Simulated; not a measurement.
`CC[CH2][AlH][CH3]` + `CS(C)(=O)=O` → `CCCCS(C)(=O)=O` + `[CH3][AlH2]`  (formal exchange of groups at a C–Al bond)

Computed with an electronic-structure code on PBE0-D4/def2-TZVP structures; ΔE is electronic, products minus reactants. CCSD(T)/CBS is the MP2 limit (def2-TZVPP, def2-QZVPP) plus CCSD(T) − MP2 in def2-TZVPP, frozen cores. This one scheme is used for every species. Functionals use def2-TZVPP. Each species was taken in one conformer, which may not be the lowest.

Problem. Is it downhill or uphill in electronic energy at CCSD(T)/CBS, and by how much? (Estimate.)

Solution. The program gave: Uphill: ΔE = +26.4 kJ/mol.

Problem. What do these levels give: r2SCAN0-D4, PBE, CCSD(T)/def2-SVP, HF/def2-TZVPP, CCSD/def2-TZVPP, MP2/CBS(def2)? (Best estimate.)

Solution. Computed: r2SCAN0-D4 29.4, PBE 35.7, CCSD(T)/def2-SVP 2.2, HF/def2-TZVPP 26.0, CCSD/def2-TZVPP 23.7, MP2/CBS(def2) 27.7 kJ/mol.

Largest T1 diagnostic among the species: 0.015.

The D4 term adds −8.6 kJ/mol with B3LYP and −5.1 kJ/mol with PBE0; it sums over pairs of atoms, weighted by their polarisabilities, and B3LYP, whose exchange is more repulsive, gets the larger term. From BLYP to BHLYP (50 % exact exchange), in def2-TZVPP and without D4, ΔE moves by −8.1 kJ/mol. At CCSD(T), def2-SVP lies −24.2 kJ/mol from the extrapolated value and def2-TZVPP −3.6 kJ/mol.

B3LYP here is the variant with VWN-RPA as its local correlation; programs differ in this.

Wall times of runs on species here (7 to 20 atoms): PBE0-D4/def2-TZVPP single point (4 runs), 1.2 to 3.7 s each on 2 to 4 threads, plus one NVIDIA H100 GPU for one of the runs; CCSD(T)/def2-QZVPP single point, 6.2 min on 2 threads. They ran on various AMD EPYC and Arm Neoverse processors (where recorded). Some hosts and some GPUs were shared with other jobs. The program was a development build.
